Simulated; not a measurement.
Values are calculated unless marked as measured or tabulated.
Polarisability of neutral thorium, [Rn] 6d2 7s2, at imaginary frequency. Level of theory: scalar-relativistic Kohn-Sham, PBE, spin-polarised, spherical densities, finite nucleus; open shells are filled with parallel spins first (spin-orbit coupling, left out, can overturn this in heavy ions); Fermi nuclear charge, rms radius 5.7848 fm (a radial shooting solver on a logarithmic mesh with Libxc functionals). Response by self-consistent Sternheimer equations with the Hartree and adiabatic LDA kernel, the relativistic mass of each level held fixed and spin-orbit coupling left out.

w (hartree),alpha1(iw) (bohr^3)
0.00266,146.9
0.0143,145.3
0.0360,137.7
0.0697,118.9
0.118,90.76
0.186,62.35
0.280,40.35
0.413,25.53
0.605,15.97
0.892,9.755
1.35,5.638
2.12,2.988
3.59,1.394
6.94,0.5076
17.5,0.1137

Static values: alpha1 = 146.9 bohr^3 (21.77 angstrom^3; uncoupled 174.6). C6 = 2651, triple-dipole C9 = 272100 atomic units. One-pole (London) frequency 4 C6 / (3 alpha1^2) = 0.164 hartree, against 0.127 for minus the highest occupied eigenvalue. Recommended static value: 217 bohr^3 (Schwerdtfeger and Nagle, 2023 table).

The calculation behind this took 2 s (wall time) on one thread (processor not recorded).
